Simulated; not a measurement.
Results of a calculation; reference values are marked as such.
Eu II, 62 electrons, occupied as [Kr] 4d10 4f7 5s2 5p4 6s1 5d2 (not the ground configuration). Level of theory: Dirac Kohn-Sham, PBE, spin-unpolarised, spherical densities, finite nucleus; open shells are shared between the two j in proportion to 2j + 1; Fermi nuclear charge, rms radius 5.1115 fm (a radial shooting solver on a logarithmic mesh with Libxc functionals).

Normalised radial functions P(r) = r R(r) (large component), r in bohr:

r	5p3/2
0.0009338	0.0005
0.001276	0.0009
0.001743	0.0017
0.002381	0.0030
0.003253	0.0054
0.004444	0.0096
0.006071	0.0167
0.008294	0.0285
0.01133	0.0475
0.01548	0.0761
0.02115	0.1156
0.02889	0.1628
0.03947	0.2043
0.05392	0.2118
0.07366	0.1464
0.1006	-0.0131
0.1375	-0.2159
0.1878	-0.3095
0.2566	-0.1347
0.3505	0.2471
0.4789	0.4679
0.6595	0.1839
0.901	-0.4260
1.231	-0.8655
1.682	-0.8445
2.297	-0.5121
3.138	-0.1970
4.288	-0.0446
5.858	-0.0051
8.002	-0.0002
10.93	0.0000
14.94	0.0000

5p3/2: eigenvalue -32.805 eV, 3 radial nodes at r = 0.0986, 0.289, 0.729 bohr, <r> = 1.62 bohr, 90 % of the charge inside 2.36 bohr.

The run behind this took 0.21 s (wall time) on one thread of Arm Neoverse V2. The host was shared, so the time is rough.
